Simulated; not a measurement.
A geometry optimisation was started from the structure below. H6S2Si2 (intended: SMILES [SiH3]S[SiH2]S), torsions set: Si1-S2-Si3-S4 = 0 deg, H5-Si1-S2-Si3 = 120 deg, S2-Si3-S4-H10 = -60 deg.

```xyz
10

Si    -0.7667     1.2481     0.6068
S     -1.6812    -0.4938    -0.2581
Si     0.1925    -1.5155    -0.5264
S      1.8132    -0.2939     0.1772
H     -1.0671     2.4314    -0.2117
H     -1.2585     1.4474     1.9785
H      0.6908     1.0584     0.6440
H      0.3991    -1.8625    -1.9408
H      0.1650    -2.7561     0.2621
H      1.5128     0.7365    -0.7316
```
Charge 0, spin multiplicity 1.

Problem. Describe the outcome of relaxing it with PBE0/def2-TZVP, restricted.

Solution. After 27 energy evaluations the energy has fallen by 36.2 kcal/mol and the intended bonds are there. The end point (C1): minimum. The set torsions now read -52, -156, -59°.

Final geometry:
Bonds (Å): Si1–S2 2.145, Si1–H5 1.484, Si1–H6 1.485, Si1–H7 1.482, S2–Si3 2.131, Si3–S4 2.134, Si3–H8 1.482, Si3–H9 1.482, S4–H10 1.344; angles (°): S2–Si1–H5 105.8, S2–Si1–H6 110.1, S2–Si1–H7 111.4, H5–Si1–H6 110.2, H5–Si1–H7 109.6, H6–Si1–H7 109.8, Si1–S2–Si3 98.6, S2–Si3–S4 114.1, S2–Si3–H8 104.7, S2–Si3–H9 111.7, S4–Si3–H8 112.0, S4–Si3–H9 103.4, H8–Si3–H9 111.1, Si3–S4–H10 94.6.

Bonds are judged by distance (1.2 times the sum of covalent radii, 1.32 for bridging hydrogen, 1.5 where pieces are held stiffly; atoms across a flat four-ring of two O, N, S or halogen bridges, and doubly bridged s-block atoms, are not joined).
